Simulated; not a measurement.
Reactions of `F[SiH2][SiH2]Cl`.

Gas-phase electronic energies from the program, PBE0-D4/def2-TZVP geometries. CBS: MP2 limit from def2 TZ/QZ plus the TZ coupled-cluster correction, frozen cores. Small cases extrapolate CCSD(T) itself. Functionals use def2-TZVPP. No spin–orbit coupling; open shells (•) take unrestricted orbitals. Spin–orbit coupling would lower the free atoms: a little for Cl. Bonds to Ge are less sure, by a few kJ/mol each and by 10 to 20 or more in all where they break to atoms, as the def2 sets lack core-valence functions. Scalar relativity is left out up to krypton. Each species was taken in one conformer, which may not be the lowest. Close contacts that the SMILES don't draw, and that count in the energies: Cl···Al 2.53 Å in `[AlH2][SiH2][SiH2]Cl`.

```tsv
reaction	PBE0-D4 (kcal/mol)	ωB97M-V (kcal/mol)	PBE-D4 (kcal/mol)	CCSD(T)/CBS(def2) (kcal/mol)
`F[SiH2][SiH2]Cl` + `[AlH3]` → `[AlH2][SiH2][SiH2]Cl` + H–F	13.3	19.1	11.9	17.9
`F[SiH2][SiH2]Cl` + CH₃OH → `CO[SiH2][SiH2]Cl` + H–F	8.3	9.0	8.7	8.0
`F[SiH2][SiH2]Cl` + `C[NH][GeH3]` → `C[N]([GeH3])[SiH2]F` + `[SiH3]Cl`	-19.6	-23.9	-18.1	-23.4
`F[SiH2][SiH2]Cl` + H₂O → `O[SiH2][SiH2]F` + HCl	4.6	3.3	4.7	3.8
`F[SiH2][SiH2]Cl` + H₂S → `S[SiH2]Cl` + `F[SiH3]`	-15.4	-17.8	-14.5	-17.2
`F[SiH2][SiH2]Cl` + `[SH][GeH2][Cl]` → `Cl[SiH2][S][GeH2][Cl]` + `F[SiH3]`	-17.1	-19.5	-16.0	-19.4
`F[SiH2][SiH2]Cl` + `N=C(N)S` → `N=C(S)N[SiH2]F` + `[SiH3]Cl`	-16.0	-20.1	-14.4	-19.8
`F[SiH2][SiH2]Cl` → `F[SiH3]` + `[SiH]Cl`	48.2	41.7	46.0	44.8
`F[SiH2][SiH2]Cl` + `BN[SiH3]` → `BN([SiH3])[SiH2]Cl` + `F[SiH3]`	-11.9	-16.0	-10.1	-15.9
`F[SiH2][SiH2]Cl` + Cl• → `F[SiH][SiH2]Cl`• + HCl	-14.6	-11.7	-17.6	-11.3
```

Largest T1 diagnostic: 0.014, for `F[SiH][SiH2]Cl`•.

Extrapolated directly: `F[SiH2][SiH2]Cl` + H₂O → `O[SiH2][SiH2]F` + HCl; `F[SiH2][SiH2]Cl` → `F[SiH3]` + `[SiH]Cl`.

Wall times of runs on species here (2 to 13 atoms): PBE-D4/def2-TZVPP single point (23 runs), 0.2 to 14 s each on 2 to 4 threads, plus one NVIDIA H100 GPU for 2 of the runs; PBE0-D4/def2-TZVP vibrational analysis (19 runs), 0.8 s to 4.7 min each on 2 to 4 threads, plus one NVIDIA H100 GPU for one of the runs. They ran on various AMD EPYC, Arm Neoverse and Intel Xeon processors (where recorded). Some hosts and some GPUs were shared, and the program was a development build.
